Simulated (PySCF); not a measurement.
Bonds: In1-Cl2 2.344 Å, In1-Cl3 2.343 Å, In1-C4 2.131 Å, C4-C5 1.401 Å, C4-C9 1.400 Å, C5-C6 1.395 Å, C6-C7 1.394 Å, C7-C8 1.394 Å, C8-C9 1.395 Å. C5 carries H10; C6 carries H11; C7 carries H12; C8 carries H13; C9 carries H14.

- σ from GIAO-KT2/pcSseg-1 (def2-TZVP on In)
- structure optimised with PBE0-D3(BJ)/def2-SVP
- run in PySCF 2.14
- scalar relativity only through the core potential, one averaged value for each set of equivalent atoms, no solvent model, single conformer

Chemical shifts δ = σref − σ; TMS for 13C, 1H; HCl for 35Cl, all at this level.

```
  atoms  nucleus  count  δ (ppm)
     C7      13C      1        ?
H10/H14       1H      2     7.11
H11/H13       1H      2        ?
    H12       1H      1     7.29
     C4      13C      1    141.0
  C6/C8      13C      2    125.9
Cl2/Cl3     35Cl      2      131
  C5/C9      13C      2    129.6
```

Estimate the values marked ?.

Answers


- C7: 126.3 ppm, carbon bonded to 2 C, H
- H11/H13: 7.25 ppm, hydrogen on a carbon bonded to 2 C

In is described by an effective core potential, so it has no shielding of its own here; spin–orbit effects on the atoms bonded to it, which can be large, are absent, and the values of these neighbours are rough. Shifts are as computed, not scaled to solution data. Of 1309 compounds with measured shifts, 239 miss one by over three times the rms of a fit or turn the order of signals round; such compounds aren't used in these exercises.

Cost: the KT2/pcSseg-1 In:def2-TZVP NMR shielding run behind this (14 atoms in its input) took 47 s (wall time) on one thread of Arm Neoverse V2, with a peak memory of 1.1 GiB. The host was shared with other jobs.
